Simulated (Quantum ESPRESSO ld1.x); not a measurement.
Problem. The table gives one normalised radial function P(r) = r R(r) of No2+ in [Rn] 5f14 (r in bohr). Method: non-relativistic Kohn-Sham, PBE, spin-unpolarised, spherical densities, point nucleus; relativity is left out, which matters for an element this heavy; computed with ld1.x of Quantum ESPRESSO 7.5.

r               P
0.0006615   0.0000
0.000764    0.0000
0.0008894   0.0000
0.001027    0.0000
0.001196    0.0001
0.001381    0.0001
0.001608    0.0001
0.001857    0.0002
0.002144    0.0003
0.002496    0.0005
0.002883    0.0008
0.003356    0.0013
0.003876    0.0019
0.004512    0.0030
0.005211    0.0045
0.006067    0.0069
0.007006    0.0103
0.008091    0.0153
0.00942     0.0230
0.01088     0.0338
0.01266     0.0502
0.01463     0.0724
0.01703     0.1054
0.01966     0.1486
0.02289     0.2104
0.02644     0.2879
0.03053     0.3867
0.03554     0.5157
0.04105     0.6600
0.04779     0.8288
0.05519     0.9909
0.06425     1.1403
0.0742      1.2302
0.08638     1.2298
0.09976     1.1015
0.1152      0.8223
0.1341      0.3604
0.1549     -0.2033
0.1803     -0.8544
0.2083     -1.4235
0.2424     -1.8600
0.28       -2.0401
0.326      -1.9608
0.3764     -1.6746
0.4348     -1.2731
0.5061     -0.8368
0.5845     -0.4928
0.6805     -0.2420
0.7859     -0.1054
0.9149     -0.0365
1.057      -0.0110
1.23       -0.0025
1.421      -0.0005
1.641      -0.0001
1.91       0.0000
2.206      0.0000
2.568      0.0000
2.965      0.0000
3.452      0.0000
3.987      0.0000
4.641      0.0000
5.36       0.0000

Which n and l does it have? It may be an empty orbital.

Solution. n = 4, l = 2: the number of nodes gives n - l - 1 = 1, the rise at small r (about r^(l+1)) gives l, and the extent must fit the shell. The curve is that of 4d. 4d: eigenvalue -1086.1 eV, 1 radial node at r = 0.147 bohr, <r> = 0.310 bohr, 90 % of the charge inside 0.455 bohr.

Cost: the calculation behind this took 0.68 s of wall time on one thread (processor not recorded).
